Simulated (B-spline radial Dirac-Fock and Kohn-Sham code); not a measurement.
## How the binding energies of Fm⁹⁰⁺ add up

System: the Fm⁹⁰⁺ ion in the configuration [He] 2s2 2p6; nuclear rms radius 5.8852 fm (A = 257).

These are calculated numbers from a radial finite-basis atomic code; the model is multi-electron Dirac-Fock with separately optimised hole states, Breit and Lamb-shift corrections added in first order. Electron correlation is not included. Energies are counted from the vacuum level.

All terms are in eV, carry their sign (relaxation lowers the binding energy) and add up to the binding energy; ⟨r⟩ is the mean radius of the orbital in the initial state.

```csv
subshell,−ε (Koopmans),relaxation,Breit,QED,binding energy,⟨r⟩ (bohr)
K,153115.6,-31.13,-610.16,-348.74,152125.6,0.012
L1,37236.4,-3.56,-75.97,-63.57,37093.3,0.049
L2,36453.5,-6.30,-130.91,-9.21,36307.1,0.039
L3,30415.5,-3.14,-59.14,-10.26,30343.0,0.050
```

For the deepest level, K (1s), the Breit terms make up -0.401 % of the binding energy, QED -0.229 % and orbital relaxation -0.020 %.

Spin-orbit splittings: 2p 5964.1 eV.

Going to the tabulated ground configuration of the next ion removes an electron from L3 (2p3/2), computed at 30343.0 eV. NIST lists 30300 ± 300 eV as the ionisation energy of this species (theoretical), -42.96 eV from the computed value, within the stated uncertainty.
